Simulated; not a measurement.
Es0.5+, 98.5 electrons, occupied as [Rn] 5f10 6d1.5 7s1 (fractional occupations, a model configuration).

Calculated with a radial shooting solver on a logarithmic mesh with Libxc functionals: Dirac Kohn-Sham, PBE, spin-unpolarised, spherical densities, finite nucleus; open shells are shared between the two j in proportion to 2j + 1; Fermi nuclear charge, rms radius 5.85 fm (estimated from 0.836 A^(1/3) + 0.57 fm).

Energy parts (eV):
part                       energy
total                  -924349.73
kinetic                1181316.34
electron-nucleus      -2431214.64
Hartree                 340504.56
exchange-correlation    -14956.00

Orbitals (lengths in bohr, moments of r in powers of bohr):
orbital     occ.  eigenvalue (eV)       <r^4>      <r>  small-component weight
1s1/2          2        -138594.8   1.315e-07  0.01220                1.51e-01
2s1/2          2        -26640.48  0.00001713  0.05032                3.62e-02
2p1/2          2        -25793.54   9.523e-06  0.04025                3.65e-02
2p3/2          4        -20244.64  0.00002060  0.05148                2.98e-02
3s1/2          2        -6884.342   0.0006080   0.1315                1.26e-02
3p1/2          2        -6488.463   0.0005068   0.1229                1.26e-02
3p3/2          4        -5185.544   0.0008867   0.1430                1.06e-02
3d3/2          4        -4560.222   0.0005502   0.1227                1.05e-02
3d5/2          6        -4307.916   0.0006422   0.1285                1.00e-02
4s1/2          2        -1831.541     0.01189   0.2839                4.70e-03
4p1/2          2        -1647.240     0.01185   0.2809                4.60e-03
4p3/2          4        -1295.174     0.01947   0.3193                3.84e-03
4d3/2          4        -1003.315     0.01956   0.3132                3.63e-03
4d5/2          6        -940.4503     0.02230   0.3243                3.45e-03
4f5/2          6        -555.9275     0.02105   0.3076                3.11e-03
4f7/2          8        -538.5791     0.02240   0.3129                3.04e-03
5s1/2          2        -424.4685      0.1958   0.5786                1.62e-03
5p1/2          2        -348.6638      0.2265   0.5962                1.52e-03
5p3/2          4        -258.2682      0.3765   0.6769                1.23e-03
5d3/2          4        -146.9838      0.5836   0.7412                1.02e-03
5d5/2          6        -133.5335      0.6774   0.7687                9.57e-04
6s1/2          2         -64.1959       4.690    1.270                3.97e-04
6p1/2          2         -41.4560       7.555    1.412                3.19e-04
6p3/2          4         -27.1025       15.69    1.682                2.22e-04
5f5/2    4.28571         -12.5696       4.762    1.095                5.12e-04
5f7/2    5.71429         -10.6853       5.761    1.133                4.86e-04
7s1/2          1          -7.2503       319.2    3.567                4.55e-05
6d3/2        0.6          -4.7115       198.3    2.869                7.44e-05
6d5/2        0.9          -4.0530       281.4    3.120                6.20e-05

The highest occupied level is 6d5/2 at -4.053 eV. Summed over all electrons, <r^2> = 81.26 bohr^2, which gives a Langevin (diamagnetic) susceptibility term of -64.4 x 10^-6 cm^3/mol. The electron density at the nucleus is 1.12e+07 e/bohr^3.

Timing: the run behind this took 0.24 s of wall time on one thread (processor not recorded).
